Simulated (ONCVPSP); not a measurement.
Er: ONCV pseudisation with LDA (Perdew-Wang 92), scalar-relativistic reference atom.

* Element: erbium
* Generator: ONCVPSP 4.0.1
* Type: optimised norm-conserving Vanderbilt (ONCV)
* Functional: LDA (Perdew-Wang 92)
* Relativity: scalar-relativistic
* Frozen core: [Kr] 4d10
* Valence charge: 22
* Reference configuration: 4f12 5s2 5p6 6s2
* Partial waves: 5s+6s: rc 2.30 bohr, ncon 3, nbas 7, qcut 6.3 1/bohr, 2 projectors; 5p: rc 1.45 bohr, ncon 4, nbas 7, qcut 4.5 1/bohr, 2 projectors, debl 0.8 Ha; d scattering state at 0.11 Ha: rc 1.90 bohr, ncon 3, nbas 6, qcut 4.7 1/bohr, 1 projector; 4f: rc 1.20 bohr, ncon 4, nbas 9, qcut 14.5 1/bohr, local
* Local potential: the f channel
* Core correction: none

In the p channel the program set the typed energies aside and used -0.975, 0.250 Ha. In the d channel the program set the typed energies aside and used 0.050 Ha.

All-electron outer shells of the reference configuration (LDA (PZ), scalar-relativistic, ld1.x):

| shell | level (eV) | outermost node (bohr) | outermost maximum (bohr) |
| --- | --- | --- | --- |
| 5s | -52.01 | 0.60 | 1.11 |
| 5p | -26.52 | 0.65 | 1.28 |
| 6s | -3.99 | 1.52 | 3.30 |
| 4f | -3.35 | – | 0.51 |

(1) Estimate the cutoffs (Ha) at which the residual kinetic energy of the hardest occupied pseudo-wave falls to 1 and 0.1 mHa per electron.

(2) Does the potential have ghost states?

(3) Which valence shell sets the plane-wave cutoff?

Answers

(1) 90 Ha and 103 Ha.

(2) Ghosts flagged at negative energy: s at -397.8 eV, p at -78.0 eV; GHOST(+) flagged for d at 53.4 eV. A true bound ghost makes a file unfit for plane-wave use.

(3) 4f: 90 Ha for 1 mHa per electron, against 59 Ha for 5p.

Tests left out (the all-electron energies of this program are off by 10 to 40 meV for near-neutral 4f atoms).

The ONCVPSP run behind this took 4.9 s (wall time) on one thread (processor not recorded).
